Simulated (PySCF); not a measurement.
Computed with PBE-D3(BJ)/def2-TZVP // PBE-D3(BJ)/def2-SVP (PySCF 2.14.0). All species are isolated molecules in the gas phase. One relaxed conformer stands for a flexible species; it need not be the lowest. 

Reference species: [Cd(NH2)(Cl)] (neutral, multiplicity 1).

```json
{
 "LUMO": "-2.35 eV",
 "charge on the central atom (Mulliken)": "0.68 e"
}
```

Changed species: [Cd(NH2)(OCH3)] (Y = OCH3; the reference has Y = Cl).

Q: Predict the effect on the LUMO and charge on the central atom (Mulliken).

A: the LUMO increases by 0.40 eV, to -1.95 eV; the charge on the central atom (Mulliken) increases by 0.02 e, to 0.70 e.
